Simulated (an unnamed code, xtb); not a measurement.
One start relaxed at several levels (xtb for GFN2-xTB, else the unnamed code in def2-TZVP; the unnamed code runs restricted): SiH(SiH3)3, start shape: trigonal monopyramidal, Si at the apex.

```xyz
14

Si     0.3071    -0.7983    -0.4304
Si     0.9765     0.6206     1.0632
H      1.2028    -0.0821     2.3459
H      2.2397     1.2493     0.6163
H     -0.0549     1.6656     1.2492
Si     0.1928     0.7952    -1.8931
H      0.5979     2.0726    -1.2648
H      1.0985     0.4937    -3.0241
H     -1.1961     0.9100    -2.3912
Si    -1.4171    -1.2720     0.7923
H     -2.2414    -2.2938     0.1092
H     -0.9658    -1.7968     2.1005
H     -2.2236    -0.0491     1.0038
H      1.4832    -1.5148    -0.2769
```
Charge 0, spin multiplicity 1.

Bonds are judged by distance (1.2 times the sum of covalent radii, 1.32 for bridging hydrogen, 1.5 where pieces are held stiffly; atoms across a flat four-ring of two O, N, S or halogen bridges, and doubly bridged s-block atoms, are not joined).

```tsv
level	first stationary point	lowering from it (kcal/mol)	final structure	point group	Si–Si bonds (Å)	Si–H bonds (Å)	lowest mode (cm⁻¹)	rough cost (core-s, shared machine)
GFN2-xTB	minimum	0.0	same bonds, tetrahedral	C3v	2.328	1.465 to 1.484	35	-
PBE	minimum	0.0	same bonds, tetrahedral	C3v	2.350	1.497 to 1.503	74	400
PBE0	minimum	0.0	same bonds, tetrahedral	C3v	2.341	1.488 to 1.493	75	700
```
